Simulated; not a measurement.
`O[SiH2][SiH2][ZnH]` + H–F → `[F][ZnH]` + `O[SiH2][SiH3]` at 700 K and 1 bar (cleavage of the Zn–Si bond).

Calculated with an electronic-structure code (gas phase, PBE0-D4/def2-TZVP geometries, no zero-point term in ΔE). CCSD(T)/CBS adds triple-zeta CCSD(T) − MP2 to the extrapolated MP2 energy (def2 sets, frozen cores). This one scheme is used for every species. Scalar relativity is left out up to krypton. One conformer a species, not always the lowest.

| species | CCSD(T)/CBS energy (Eh) | H − E (kJ/mol) | S (J/(mol·K)) |
| --- | --- | --- | --- |
| `O[SiH2][SiH2][ZnH]` | -2435.34375 | 229.1 | 513.9 |
| H–F | -100.39570 | 45.2 | 198.5 |
| `[F][ZnH]` | -1878.79355 | 52.0 | 275.4 |
| `O[SiH2][SiH3]` | -656.96789 | 215.7 | 426.7 |

H − E and S are ideal-gas, rigid-rotor, harmonic terms from PBE0-D4/def2-TZVP, for one conformer and one mirror image of each species. 1 Eh = 2625.50 kJ/mol, R = 8.31446 J/(mol·K).

Task: By hand: ΔE, ΔH, ΔS and ΔG.

Result: ΔE = (-1878.79355) + (-656.96789) − (-2435.34375) − (-100.39570) = -0.02199 Eh = -57.7 kJ/mol. Δ(H − E) = 52.0 + 215.7 − 229.1 − 45.2 = -6.6, so ΔH = -64.3 kJ/mol. ΔS = 275.4 + 426.7 − 513.9 − 198.5 = -10.3 J/(mol·K). ΔG = -64.3 − 700 × (-10.3)/1000 = -57.1 kJ/mol.

Task: By hand: the equilibrium constant, and the temperature at which ΔG would vanish if ΔH and ΔS stayed fixed.

Result: log₁₀ K = −ΔG/(RT ln 10) = 4.3. ΔG = 0 at ΔH/ΔS = 6243 K, far beyond where these terms or the molecules hold.

The number of gas molecules stays the same, so ΔS is small and ΔH decides. A doubt of 5 kJ/mol in ΔE shifts log₁₀ K by 0.4 here. Other conformers and mirror images would add mixing entropy, several J/(mol·K) or more a flexible species. Modes under 60 cm⁻¹, often nearly free rotors, make the harmonic entropy too high. These are equilibria of isolated gas molecules and say nothing of rates. Largest T1 diagnostic: 0.018 (customary marks: 0.02 for closed shells, 0.045 for open ones).

Wall-clock times of runs on species here (2 to 10 atoms): PBE0-D4/def2-TZVP relaxation (4 runs), 0.76 to 51 s each; PBE0-D4/def2-TZVP vibrational analysis (4 runs), 1.2 s to 3 min each. They ran on 2 to 4 threads of AMD EPYC 7R13 or Arm Neoverse V1 (where recorded). Some hosts were shared, and the program was a development build.
